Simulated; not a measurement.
Ne4+, configuration [He] 2s2 2p2 (the NIST ground configuration). All-electron calculation, Dirac Kohn-Sham, BLYP, spin-unpolarised, spherical densities, point nucleus; open shells fill j = l - 1/2 first. Program: a radial shooting solver on a logarithmic mesh with Libxc functionals.

Normalised radial functions P(r) = r R(r) (large component), r in bohr:

```
   r/bohr * 2s1/2, o 2p3/2 (the largest magnitude, 1.2, reaches the edge; | marks zero, & curves that meet)
 0.008237                             o  *
  0.01006                             o   *
  0.01229                             o   *
  0.01501                             o    *
  0.01833                             o     *
  0.02221                             o      *
  0.02713                             |o      *
  0.03314                             |o       *
  0.04047                             |o        *
  0.04943                             | o        *
  0.06038                             | o         *
  0.07375                             |  o         *
  0.08936                             |   o        *
   0.1091                             |     o     *
   0.1333                             |       o *
   0.1628                             |      *   o
   0.1989                             | *           o
   0.2429                         *   |                o
   0.2967                   *         |                   o
   0.3595             *               |                      o
   0.4391       *                     |                        o
   0.5363   *                         |                         o
    0.655  *                          |                        o
      0.8    *                        |                     o
   0.9771         *                   |                 o
    1.193               *             |            o
    1.446                    *        |       o
    1.766                         *   |   o
    2.157                           * | o
    2.635                            *|o
```

2s1/2: eigenvalue -130.87 eV, 1 radial node at r = 0.215 bohr, <r> = 0.764 bohr, 90 % of the charge inside 1.19 bohr. 2p3/2 (empty): eigenvalue -109.21 eV, 0 radial nodes, <r> = 0.707 bohr, 90 % of the charge inside 1.16 bohr.

Run time: the calculation behind this took 0.03 s of wall time on one thread (processor not recorded).
